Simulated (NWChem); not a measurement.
Species: AlH5SO; SMILES of its parts S.[AlH2][OH]

```xyz
8

Al     0.6822    -0.9444    -0.0096
H      1.4593    -1.0821    -1.3962
H      1.4341    -0.8770     1.3917
O     -0.9768    -1.4564     0.0501
H     -1.3720    -2.0004    -0.6333
S     -0.0783     1.5726    -0.0574
H     -1.3029     0.9946    -0.0034
H     -0.0194     1.7308     1.2835
```
Atoms are numbered in this order, from 1.

Computed with NWChem. Pople sets run with spherical d functions. Structure relaxed at the PBE0/def2-SVP level. Level M06-L/6-31G*: energy and gradient on several grids; changes count from the extra-fine grid, which is no exact limit either.

| grid | size of the energy change (μHa) | largest change of a gradient component (μHa/bohr) | time, medium = 1 (rough) |
|---|---|---|---|
| xcoarse | 2000 | 3000 | 0.5 |
| coarse | 600 | 1000 | about 1 |
| medium | < 10 | 400 | about 1 |
| fine | < 10 | 100 | about 1 |
| xfine | < 10 | < 30 | 2 |
